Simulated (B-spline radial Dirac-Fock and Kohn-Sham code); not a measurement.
# X-ray scattering factor of Tl⁷²⁺

System: Tl⁷²⁺, configuration [He] 2s2 2p5.

Level of theory: Dirac-Fock densities; a radial finite-basis atomic code. f₀ is the Fourier transform of the spherical electron density, S the Waller-Hartree incoherent function, and s = sin θ/λ. The electron scattering factor follows from the Mott-Bethe formula f_e = 0.023934 Å⁻¹·(Z − f₀)/s².

| s (Å⁻¹) | f₀ | S | f_e (Å) |
| --- | --- | --- | --- |
| 0 | 9.000 | 0.000 | – |
| 0.04 | 9.000 | 0.000 | 1077.036 |
| 0.05 | 8.999 | 0.001 | 689.305 |
| 0.07 | 8.999 | 0.001 | 351.689 |
| 0.08 | 8.998 | 0.002 | 269.263 |
| 0.11 | 8.997 | 0.004 | 142.423 |
| 0.13 | 8.996 | 0.005 | 101.973 |
| 0.17 | 8.993 | 0.009 | 59.634 |
| 0.22 | 8.988 | 0.015 | 35.610 |
| 0.27 | 8.982 | 0.022 | 23.644 |
| 0.35 | 8.970 | 0.037 | 14.073 |
| 0.44 | 8.952 | 0.058 | 8.907 |
| 0.55 | 8.926 | 0.091 | 5.703 |
| 0.7 | 8.880 | 0.146 | 3.523 |
| 0.88 | 8.811 | 0.229 | 2.231 |
| 1.12 | 8.697 | 0.367 | 1.380 |
| 1.41 | 8.526 | 0.571 | 0.872 |
| 1.79 | 8.254 | 0.893 | 0.543 |
| 2.26 | 7.851 | 1.358 | 0.343 |
| 2.86 | 7.260 | 2.025 | 0.216 |
| 3.62 | 6.439 | 2.910 | 0.136 |
| 4.58 | 5.392 | 3.979 | 0.086 |
| 5.79 | 4.205 | 5.111 | 0.055 |

f₀ starts at the number of electrons, 9, and has fallen to half at s ≈ 5.49 Å⁻¹. The sum of ⟨r²⟩ over the electrons is 0.03360 bohr². For an ion f_e diverges as s goes to zero, because of the net charge.

Values without a named source are computed, but for edge energies of neutral atoms, which are taken from tables.
